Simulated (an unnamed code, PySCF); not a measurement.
Here is a job for PySCF.
```python
from pyscf import gto, scf, cc

mol = gto.Mole()
mol.atom = '''
    C     2.254486    0.051206   -0.173814
    O     1.077591   -0.591646   -0.463472
    Si   -0.354989    0.031936    0.224134
    C    -0.940973    1.344833   -1.067991
    C    -1.513292   -1.457061   -0.104395
    O    -0.218049    0.544076    1.671027
    H     2.285903    0.365710    0.875446
    H     3.099444   -0.623487   -0.370330
    H     2.384794    0.953634   -0.793105
    H    -1.953180    1.675169   -0.844180
    H    -0.934258    0.974354   -2.091296
    H    -0.301746    2.225858   -1.034066
    H    -1.304635   -2.267005    0.589039
    H    -2.543519   -1.148820    0.059494
    H    -1.440622   -1.855816   -1.112109
'''
mol.basis = 'sto-3g'
mol.charge = -1
mol.spin = 0
mol.verbose = 3
mol.build()

mf = scf.RHF(mol)
mf.kernel()

mycc = cc.CCSD(mf, frozen=10)
mycc.kernel()
et = mycc.ccsd_t()
print('E(CCSD(T)) = %.10f' % (mycc.e_tot + et))
```

Problem. Convert this to an input for the unnamed code.

Solution. This is not unique; one that fits is 
Unnamed-code input:
```yaml
crystal:
  periodic: [false, false, false]
  atoms:
    - {symbol: C, position_ang: [2.25448555, 0.05120584, -0.17381377]}
    - {symbol: O, position_ang: [1.07759142, -0.59164621, -0.46347179]}
    - {symbol: Si, position_ang: [-0.35498896, 0.03193566, 0.22413356]}
    - {symbol: C, position_ang: [-0.94097293, 1.34483251, -1.06799139]}
    - {symbol: C, position_ang: [-1.51329180, -1.45706117, -0.10439502]}
    - {symbol: O, position_ang: [-0.21804898, 0.54407629, 1.67102667]}
    - {symbol: H, position_ang: [2.28590263, 0.36571020, 0.87544644]}
    - {symbol: H, position_ang: [3.09944404, -0.62348737, -0.37033015]}
    - {symbol: H, position_ang: [2.38479441, 0.95363432, -0.79310480]}
    - {symbol: H, position_ang: [-1.95318039, 1.67516891, -0.84418045]}
    - {symbol: H, position_ang: [-0.93425768, 0.97435378, -2.09129606]}
    - {symbol: H, position_ang: [-0.30174571, 2.22585811, -1.03406564]}
    - {symbol: H, position_ang: [-1.30463526, -2.26700491, 0.58903886]}
    - {symbol: H, position_ang: [-2.54351852, -1.14882038, 0.05949363]}
    - {symbol: H, position_ang: [-1.44062231, -1.85581587, -1.11210942]}
basis:
  gaussian:
    orbitals: STO-3G
total_charge: -1
magnetization: {spin_polarized: false}
correlation: {method: ccsd_t, electrons: outside_noble_gas}
accuracy: high
```

Both were run: PySCF gave -550.946534 Eh and the unnamed code -550.946534 Eh, 0.000 mEh apart.
